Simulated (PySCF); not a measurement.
NICS in rings of unrelated molecules.

Probes without a nucleus sit at each ring's centroid and 1 Å off its mean plane on both sides; NICS is minus the shielding there, NICSzz its component along the normal. Level: GIAO PBE0/pcSseg-1 (PySCF, non-relativistic, gas phase) on the GFN2-xTB geometries, one conformer each. Atom numbers follow the mapped SMILES.

Question: Order these rings by mean NICS(1)zz, lowest (most negative) first (ppm).
A. ring C5–C6–C7 in `[CH2:1]=[CH:2][Si@@H:3]([NH2:4])[CH:5]1[CH2:6][CH2:7]1`
B. ring C7–C8–C9 in `[F:1][SiH2:2][N:3]([SiH2:4][CH2:5][SiH3:6])[CH:7]1[CH2:8][CH2:9]1`
C. ring C4–C5–C6–Si7 in `[CH3:1]/[N:2]=[CH:3]\[C@H:4]1[CH2:5][CH2:6][SiH2:7]1`
D. ring C3–C4–C5–C6–N7–C8 in `[CH3:1][CH2:2][c:3]1[cH:4][cH:5][cH:6][n:7][cH:8]1`
E. ring C2–C3–C4–C6–P8 in `[CH3:1][C@@H:2]1[CH2:3][C@H:4]([F:5])[C@H:6]([CH3:7])[P@H:8]1=[O:9]`
F. ring C3–N4–N5–N6–C7 in `[CH:1]#[C:2][c:3]1[n:4][nH:5][n:6][c:7]1[SiH3:8]`
G. ring C2–C3–Si4–C9–C10 in `[CH3:1][C:2]1=[CH:3][Si@@:4]([F:5])([CH:6]([Cl:7])[Cl:8])[CH2:9][CH2:10]1`

Answer: F (-33.5), D (-28.5), A (-24.5), B (-22.0), G (-3.8), E (-1.4), C (6.3).

```csv
SMILES,ring,NICS(0),NICS(1),NICS(1)zz,HOMA,rms pucker (Å),ring atoms with four or more neighbours
C#Cc1n[nH]nc1[SiH3],5-membered ring with 3 N; formal bonds all aromatic,-13.9,-13.4,-33.5,0.93,0.00,0
CCc1cccnc1,6-membered ring with N; formal bonds all aromatic,-7.5,-11.3,-28.5,0.99,0.00,0
C=C[Si@@H](N)C1CC1,3-membered carbocycle; formal bonds all single,-44.9,-8.7,-24.5,–,0.00,3
F[SiH2]N([SiH2]C[SiH3])C1CC1,3-membered carbocycle; formal bonds all single,-41.3,-8.3,-22.0,–,0.00,3
CC1=C[Si@@](F)(C(Cl)Cl)CC1,"5-membered ring with Si; formal bonds 1 double, 4 single",-3.0,-3.9,-3.8,–,0.07,3
C[C@@H]1C[C@H](F)[C@H](C)[P@H]1=O,5-membered ring with P; formal bonds all single,-3.7,-3.4,-1.4,–,0.20,5
C/N=C\[C@H]1CC[SiH2]1,4-membered ring with Si; formal bonds all single,1.9,0.0,6.3,–,0.04,4
```

NICS(0) gives another order. The isotropic NICS(1) gives the same order. HOMA uses Krygowski's 1993 parameters; it is left out where a ring has a four-coordinate atom, a triple bond, no multiple bond or a kind of bond without parameters. NICS(1) and NICS(1)zz are means over the two faces.

Time and hardware: 7 timed runs behind this (PBE0/pcSseg-1 NMR shielding; inputs of 13 to 23 atoms) took 25 s to 2.8 min of wall time each (median 83 s), on one thread of Arm Neoverse N1 (where recorded). Some hosts were shared with other jobs.
